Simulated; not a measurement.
One change: `CO[CH](C)[AlH2]` becomes `CC[CH](C)[AlH2]`.

PBE0-D4/def2-TZVP geometries, multiplicity 1. Each molecule was computed in one conformer, which needn't be the lowest.

| property | `CO[CH](C)[AlH2]` |
| --- | --- |
| size of the dipole moment (PBE/def2-TZVPP) / D | 0.93 |
| HOMO energy (B3LYP/def2-TZVPP) / eV | -6.35 |
| HOMO–LUMO gap (B3LYP/def2-TZVPP) / eV | 4.68 |
| LUMO energy (B3LYP/def2-TZVPP) / eV | -1.67 |
| HOMO–LUMO gap (PBE/def2-TZVPP) / eV | 2.98 |
| HOMO–LUMO gap (ωB97M-V/def2-TZVPP) / eV | 8.94 |

Task: Give the same properties after the change, and the shifts. (Estimate.)

Result: the program gave:
```csv
property,`CC[CH](C)[AlH2]`,shift
size of the dipole moment (PBE/def2-TZVPP) / D,1.15,0.22
HOMO energy (B3LYP/def2-TZVPP) / eV,-6.92,-0.57
HOMO–LUMO gap (B3LYP/def2-TZVPP) / eV,5.50,0.82
LUMO energy (B3LYP/def2-TZVPP) / eV,-1.42,0.25
HOMO–LUMO gap (PBE/def2-TZVPP) / eV,3.90,0.92
HOMO–LUMO gap (ωB97M-V/def2-TZVPP) / eV,9.69,0.75
```

With PBE0 the HOMO falls by 0.56 eV and the LUMO rises by 0.23 eV, so the gap widens by about 0.79 eV. PBE moves the HOMO by -0.70 eV and ωB97M-V by -0.49 eV. Dipoles are sizes alone; their direction can turn.

B3LYP here is the variant with VWN-RPA as its local correlation; programs differ in this.

Positive LUMOs are unbound, so they and the gaps depend on the basis.

Wall-clock times of runs on species here (14 to 16 atoms): PBE0-D4/def2-TZVPP single point (2 runs), 2 to 7 s each; B97M-V/def2-TZVPP single point, 4.7 s; PBE0-D4/def2-TZVP relaxation (2 runs), 29 to 55 s each; PBE0-D4/def2-TZVP vibrational analysis, 2 min. They ran on 4 threads of Intel Xeon Platinum 8488C or Intel Xeon Platinum 8581C. The hosts were shared with other jobs. The program was a development build.
